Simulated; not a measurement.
Someone meant to run R2SCAN/3-21G on F₅Sb, charge -1, doublet, at a GFN2-xTB geometry (a state made from the parent by changing its charge; the spin is typed, not shown lowest) (all electrons, no relativity) (a gas-phase anion, which may not be bound at this level).

The program was given this input:
Input:
```yaml
crystal:
  periodic: [false, false, false]
  atoms:
    - {symbol: Sb, position_ang: [-0.14082778, 0.06892398, 0.18765744]}
    - {symbol: F, position_ang: [1.37299800, -0.81046783, 1.42071276]}
    - {symbol: F, position_ang: [-1.45490835, 0.85055641, -1.31156465]}
    - {symbol: F, position_ang: [0.98143243, 1.89186455, 0.13433258]}
    - {symbol: F, position_ang: [0.96184478, -0.47074637, -1.28168834]}
    - {symbol: F, position_ang: [-1.06334278, -1.85177597, -0.02518448]}
basis:
  gaussian:
    orbitals: 3-21G.json
hamiltonian:
  xc: r2scan
total_charge: -1
magnetization: {spin_polarized: true, initial_magnetization: 2}
```
The basis file holds 3-21G in the JSON format of the Basis Set Exchange.

What the program printed (banner, timings and long lists left out):

```
Error: a molecule whose nuclei and cores have a total charge of 96 cannot have a net charge of -1 together with 2 unpaired electrons
```

Find the mistake and give the fix.

initial_magnetization was given the multiplicity, not the unpaired electrons. The program stops before any SCF cycle: `Error: a molecule whose nuclei and cores have a total charge of 96 cannot have a net charge of -1 together with 2 unpaired electrons`. Mend: 1.
```diff
 total_charge: -1
-magnetization: {spin_polarized: true, initial_magnetization: 2}
+magnetization: {spin_polarized: true, initial_magnetization: 1}
```
The mended run converges to -6785.00129 Eh.
